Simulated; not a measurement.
Question: Coulomb parameter of the 5d shell of the rhenium ion Re2+ in the model configuration [Xe] 4f14 5d4 6p1, as a second difference U = [E(n + 0.5) + E(n - 0.5) - 2 E(n)] / (0.5)^2 with all orbitals relaxed. "Bare": the charge of the atom changes with n. "Screened": the 6p shell takes up the change at fixed total charge, which measures U(5d,5d) + U(6p,6p) - 2 U(5d,6p). Calculated with a radial shooting solver on a logarithmic mesh with Libxc functionals: Dirac Kohn-Sham, PBEsol, spin-unpolarised, spherical densities, point nucleus; open shells are shared between the two j in proportion to 2j + 1. Estimate both.

Answer: U(bare) = 11.277 eV, U(screened by 6p) = 1.805 eV.

Run times: 5 timed runs behind this needed 0.16 to 0.2 s of wall time each (median 0.16 s), on one thread (processor not recorded).
